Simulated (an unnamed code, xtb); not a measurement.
One start relaxed at several levels (xtb for GFN2-xTB, else the unnamed code in def2-TZVP; no orbitals frozen; the unnamed code runs restricted): BeH2 (intended: SMILES [BeH2]), bond Be1-H2 stretched by 0.9 A.

```xyz
3

Be    -0.2164    -0.2060    -0.0205
H      1.3555     1.2940     0.1237
H     -1.1390    -1.0880    -0.1032
```
Charge 0, spin multiplicity 1.

Bonds are judged by distance (1.2 times the sum of covalent radii, 1.32 for bridging hydrogen, 1.5 where pieces are held stiffly; atoms across a flat four-ring of two O, N, S or halogen bridges, and doubly bridged s-block atoms, are not joined).

```tsv
level	first stationary point	lowering from it (kcal/mol)	final structure	point group	Be–H bonds (Å)	lowest mode (cm⁻¹)	rough cost (core-s, shared machine)
GFN2-xTB	minimum	0.0	same bonds	D∞h	1.279 to 1.280	459	-
HF	minimum	0.0	same bonds	D∞h	1.335	744	2
MP2	minimum	0.0	same bonds	D∞h	1.331	695	3
CCSD(T)	minimum	0.0	same bonds	D∞h	1.333 to 1.334	663	9
```
